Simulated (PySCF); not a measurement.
**TDDFT excited states: C4H4Cl3NZr**

Species: Zr(eta5-pyrrolyl)Cl3, C4H4Cl3NZr (singlet state).
SMILES: `[Cl][Zr+]1234([Cl])([Cl])<-[cH]5[cH]->1[cH]->2[n-]->3[cH]->45`

The calculation used TDDFT B3LYP/def2-SVPD, vertical, gas phase, core orbitals frozen in the response, def2 core potentials past Kr (PySCF 2.14.0, density-fitted response routines). Isolated species at its PBE0-D3(BJ)/def2-SVP geometry, gas phase. Spin–orbit coupling is left out.

| state | E (eV) | λ (nm) | ν̃ (cm⁻¹) | f | \|μ\| (D) | main configurations (H = HOMO, L = LUMO) |
| --- | --- | --- | --- | --- | --- | --- |
| S1 | 4.37 | 284.0 | 35220 | 0.0051 | 0.55 | H→L (97%) |
| S2 | 4.72 | 262.6 | 38080 | 0.015 | 0.92 | H-1→L (60%), H→L+1 (37%) |
| S3 | 4.76 | 260.3 | 38410 | 0.011 | 0.79 | H→L+1 (60%), H-1→L (35%) |
| S4 | 4.87 | 254.6 | 39280 | 0.0088 | 0.69 | H→L+2 (90%) |
| S5 | 4.97 | 249.4 | 40090 | 0.0055 | 0.54 | H-2→L (93%) |
| S6 | 5.04 | 246.0 | 40640 | 0.0008 | 0.21 | H-1→L+1 (80%), H-3→L (18%) |
| S7 | 5.22 | 237.6 | 42080 | 0.035 | 1.33 | H-3→L (59%), H-1→L+1 (12%), H-4→L (9%) |
| S8 | 5.27 | 235.4 | 42490 | 0.0077 | 0.62 | H-1→L+2 (81%), H-3→L+1 (13%) |
| S9 | 5.33 | 232.8 | 42960 | 0.0056 | 0.53 | H-2→L+1 (93%) |
| S10 | 5.52 | 224.6 | 44520 | 0.013 | 0.80 | H-3→L+1 (36%), H-5→L (29%), H-3→L+2 (15%) |

Triplets (Tamm–Dancoff): T1 3.97 eV, H→L (96%); T2 4.44 eV, H→L+1 (56%), H-1→L (41%); T3 4.49 eV, H-1→L (54%), H→L+1 (42%); T4 4.64 eV, H-2→L (91%).

The lowest singlet comes at 284 nm (421 kJ/mol) in the ultraviolet; it is weak; its leading configuration is HOMO→LUMO (97%). The most intense listed level is S7 at 5.22 eV (238 nm, f = 0.035), 0.85 eV above S1. For S1 the Löwdin share of zirconium is at most 16% in HOMO and 54% in LUMO; for S7 the Löwdin share of zirconium is at most 4% in HOMO-3 and 54% in LUMO. The listed states span 1.15 eV, and the widest gap between neighbours is 0.35 eV (S1 to S2). Of the 10 states listed, 4 reach f = 0.01 and none stays under 0.0005. The vertical ionisation energy (ΔSCF) is 9.92 eV, 4.40 eV above S10. Only the lowest 10 singlets were computed, as vertical energies without vibronic structure.

The TDDFT B3LYP/def2-SVPD run behind this (13 atoms in its input) needed 17 min (wall time) on one thread of Intel Xeon at 2.5 GHz, with a peak memory of 1.3 GiB. The host was shared with other jobs, which can slow a run.
